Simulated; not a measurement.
Two isomers of C3H10AlN: A = `CC(C)[NH][AlH2]`, B = `CC[N](C)[AlH2]`.

Calculated with an electronic-structure code (gas phase, PBE0-D4/def2-TZVP geometries, no zero-point term in ΔE). CCSD(T)/CBS adds triple-zeta CCSD(T) − MP2 to the extrapolated MP2 energy (def2 sets, frozen cores). DFT in def2-TZVPP. One conformer a species, not always the lowest.

(1) Which isomer does CCSD(T)/CBS put lower? Give the gap. (Best estimate.)

(2) Give E(B) − E(A) in kcal/mol with CCSD(T)/def2-TZVPP, BLYP-D4, LDA (SPW92), MP2/def2-TZVPP, CCSD/def2-TZVPP, PBE-D4, HF/def2-TZVPP. (Best estimate.)

(3) Does the order hold for the free energy at 298.15 K (harmonic terms from PBE0-D4)? (An estimate is asked.)

Largest T1 diagnostic: 0.012.

## Answers

(1) The program gave: A, by 11.1 kcal/mol.

(2) Computed: CCSD(T)/def2-TZVPP 10.8, BLYP-D4 9.6, LDA (SPW92) 8.8, MP2/def2-TZVPP 11.2, CCSD/def2-TZVPP 11.0, PBE-D4 9.5, HF/def2-TZVPP 11.6. None reverses the order clearly.

(3) The program gave: Yes: G(B) − G(A) = +11.5 kcal/mol, for one conformer each.

Leaving LDA and LC-ωPBE aside and taking each functional with its dispersion term where it has one, the values, not all of them listed here, spread over 1.2 kcal/mol, from PBE-D4 to PBE-QIDH. LDA lies −0.9 kcal/mol from PBE without D4.

Wall-clock times of runs on species here (15 atoms): BLYP-D4/def2-TZVPP single point (2 runs), 2 to 3.1 s each; PBE0-D4/def2-TZVPP single point (2 runs), 2.8 to 4.1 s each; PBE0-D4/def2-TZVP relaxation (2 runs), 28 to 40 s each; CCSD(T)/def2-TZVPP single point (2 runs), 8.3 to 17 min each. They ran on 4 threads of Arm Neoverse V1 (where recorded). Some hosts were shared, and the program was a development build.
